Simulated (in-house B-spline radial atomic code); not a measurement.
Ionisation energies along the 77-electron series, configuration 1s2 2s2 2p6 3s2 3p6 3d10 4s2 4p6 4d10 4f14 5s2 5p6 5d3/2(4) 5d5/2(5), as differences of self-consistent energies. Dirac energy differences include first-order Breit, QED and recoil terms. NIST's values go from ground level to ground level; the uncertainty of those that are theory runs from under 0.1 % in few-electron ions to several per cent in heavy many-electron ones. Computed with a B-spline radial code for spherical atoms: Dirac-Hartree-Fock, jj configuration that fills j = l - 1/2 first, finite nuclei.

A number in brackets counts the electrons of a j subshell.

```csv
ion,configuration after,ionisation energy (eV),IE/(q+1)² (eV),-ε less Coulomb ΔSCF (eV),Breit and QED recoil part (eV),tabulated value (eV),tabulated kind,computed minus tabulated (eV)
Pt+,[Xe] 4f14 5d3/2(4) 5d5/2(4),17.31,4.3277,1.5095,0.020773,18.56,measured,-1.25
Au2+,[Xe] 4f14 5d3/2(4) 5d5/2(4),31.32,3.48,1.355,0.023329,30,tabulated theory,1.32
Hg3+,[Xe] 4f14 5d3/2(4) 5d5/2(4),47.23,2.9516,1.2581,0.023852,48.55,measured,-1.32
Tl4+,[Xe] 4f14 5d3/2(4) 5d5/2(4),64.82,2.5926,1.1922,0.022711,62.6,measured,2.22
Pb5+,[Xe] 4f14 5d3/2(4) 5d5/2(4),83.96,2.3322,1.145,0.02011,82.9,tabulated theory,1.06
Bi6+,[Xe] 4f14 5d3/2(4) 5d5/2(4),104.57,2.1341,1.1098,0.016172,103,tabulated theory,1.57
Po7+,[Xe] 4f14 5d3/2(4) 5d5/2(4),126.58,1.9778,1.0829,0.010969,125,tabulated theory,1.58
At8+,[Xe] 4f14 5d3/2(4) 5d5/2(4),149.95,1.8512,1.0618,0.0045425,149,tabulated theory,0.95
Rn9+,[Xe] 4f14 5d3/2(4) 5d5/2(4),174.63,1.7463,1.0451,-0.0030968,173.9,tabulated theory,0.73
```

**Question.** How far is this level of theory from the measured and semi-empirical values?

**Answer.** Over those 3 rows the differences run from -1.32 to +2.22 eV (mean absolute value 1.6 eV). The calculation leaves out correlation and, in open shells, the multiplet splittings that an average leaves out.

Time and hardware: 18 timed runs behind this needed 1.1 to 4.2 s of wall time each (median 1.2 s), on one thread (processor not recorded).
